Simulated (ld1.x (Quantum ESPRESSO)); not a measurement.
# beryllium: PAW pseudisation with PBE, scalar-relativistic reference atom.

Input for ld1.x (Quantum ESPRESSO) 7.5:

```
&input
   title='Be', zed=4., rel=1, dft='PBE', iswitch=3,
   config='[He] 2s2 2p0 3d-2',
   nld=3, rlderiv=4.95, eminld=-10.0, emaxld=5.0, deld=0.04
 /
 &inputp
   pseudotype=3, lpaw=.true., tm=.true., lloc=-2, rcloc=2.65,
   nlcc=.false.,
   which_augfun='PSQ', rmatch_augfun_nc=.true.,
   file_pseudopw='Be.UPF', file_wfcaegen='ae.wfc', file_wfcncgen='nc.wfc', file_beta='beta', file_chi='chi', file_wfcusgen='us.wfc'
 /
6
1S  1  0   2.00   0.00  0.70  0.90  0.0
2S  2  0   2.00   0.00  0.70  0.90  0.0
2P  2  1   0.00   0.00  3.55  4.50  0.0
2P  2  1   0.00   0.65  3.55  4.50  0.0
3D  3  2  -2.00   0.20  3.90  4.55  0.0
3D  3  2  -2.00   2.55  3.90  4.55  0.0
 &test
   configts(1)='1s2 2s2 2p0'
 /
```

Command:

```bash
ld1.x < Be.in > Be.out
```

Output (shortened: banner, matrices, multipoles, cross overlaps and the repeated all-electron block are left out):

```
[... start of the log left out ...]

     Estimated PAW energy =  -29.265949 Ryd

     ------------------- End of pseudopotential generation -------------------

     Computing logarithmic derivative in   4.92821

       Warning: n=1, l=0 expected 0 nodes, found 1
       Setting wfc to zero for this iteration
       (This warning will only be printed once per wavefunction)

       Zero norm: self consistency problem; state:  1 (l=  0, j=0.0)
       Zero norm: self consistency problem; state:  1 (l=  0, j=0.0)
       Zero norm: self consistency problem; state:  1 (l=  0, j=0.0)
       Zero norm: self consistency problem; state:  1 (l=  0, j=0.0)

       Warning: n=2, l=0 expected 1 nodes, found 2
       Setting wfc to zero for this iteration
       (This warning will only be printed once per wavefunction)

       Zero norm: self consistency problem; state:  2 (l=  0, j=0.0)
       Zero norm: self consistency problem; state:  1 (l=  0, j=0.0)
       Zero norm: self consistency problem; state:  2 (l=  0, j=0.0)
       Zero norm: self consistency problem; state:  1 (l=  0, j=0.0)
       Zero norm: self consistency problem; state:  2 (l=  0, j=0.0)
       Zero norm: self consistency problem; state:  1 (l=  0, j=0.0)
       Zero norm: self consistency problem; state:  2 (l=  0, j=0.0)

 %%%%%%%%%%%%%%%%%%%%%%%%%%%%%%%%%%%%%%%%%%%%%%%%%%%%%%%%%%%%%%%%%%%%%%%%%%%%%%
     Error in routine run_pseudo (1):
     Errors in PS-KS equation
 %%%%%%%%%%%%%%%%%%%%%%%%%%%%%%%%%%%%%%%%%%%%%%%%%%%%%%%%%%%%%%%%%%%%%%%%%%%%%%

     stopping ...
```

The run stopped because the pseudo-atom solver did not find the valence states with the expected number of nodes, which is the usual sign of a ghost state.

The run took about 0.86 s on one core of a shared server CPU.
